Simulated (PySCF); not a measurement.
# Polarisability and C₆ of Cf⁸⁵⁺ (californium, charge +85)

[Ne] 3s2 3p1, 2P determinant. All numbers are calculated (PySCF 2.14, no relativity, point nucleus, in an uncontracted even-tempered set (16 s from 32 bohr⁻², ratio 2.5; 10 p from 41 bohr⁻², ratio 2.5; 4 d from 150 bohr⁻², ratio 2.7; 4 f from 230 bohr⁻², ratio 2.7)). Coupled (time-dependent) response in atomic units; α is the mean over directions.

| method | mean α (bohr³) | α xx, yy, zz | C₆ (like pair) | S(−4) |
| --- | --- | --- | --- | --- |
| UHF | 0.002516 | 0.002839, 0.001868, 0.002839 | 4.123e-05 | 3.909e-05 |
| PBE0 | 0.002431 | 0.002758, 0.001775, 0.002758 | 3.861e-05 | 3.749e-05 |

S(−4) is the Cauchy moment in α(ω) = α(0) + S(−4) ω² + …

Spin-orbit coupling is absent.

α(iu) at PBE0:

```json
{"u (hartree)": "0", "α(iu) (bohr³)": "0.002431"}
{"u (hartree)": "0.900", "α(iu) (bohr³)": "0.002401"}
{"u (hartree)": "1.80", "α(iu) (bohr³)": "0.002315"}
{"u (hartree)": "3.60", "α(iu) (bohr³)": "0.002030"}
{"u (hartree)": "5.40", "α(iu) (bohr³)": "0.001691"}
{"u (hartree)": "7.20", "α(iu) (bohr³)": "0.001379"}
{"u (hartree)": "9.00", "α(iu) (bohr³)": "0.001122"}
{"u (hartree)": "13.5", "α(iu) (bohr³)": "0.0007043"}
{"u (hartree)": "18.0", "α(iu) (bohr³)": "0.0004833"}
{"u (hartree)": "27.0", "α(iu) (bohr³)": "0.0002799"}
{"u (hartree)": "45.0", "α(iu) (bohr³)": "0.0001460"}
```

A single London oscillator, α(iu) = α/(1 + u²/ω²), gives C₆ = (3/4) ω α². Matching the computed C₆ needs ω = 4 × 3.861e-05 / (3 × 0.002431²) = 8.71 hartree.

For an ion, C₆ is the dispersion term alone; charge-induced terms of lower order in 1/R come first.

The components differ because the open shell of this determinant is not spherical; for a pure term their mean is the scalar polarisability.

A non-relativistic calculation at this Z misses sizeable relativistic shifts. Spin-orbit coupling, absent here, splits the open shell strongly.
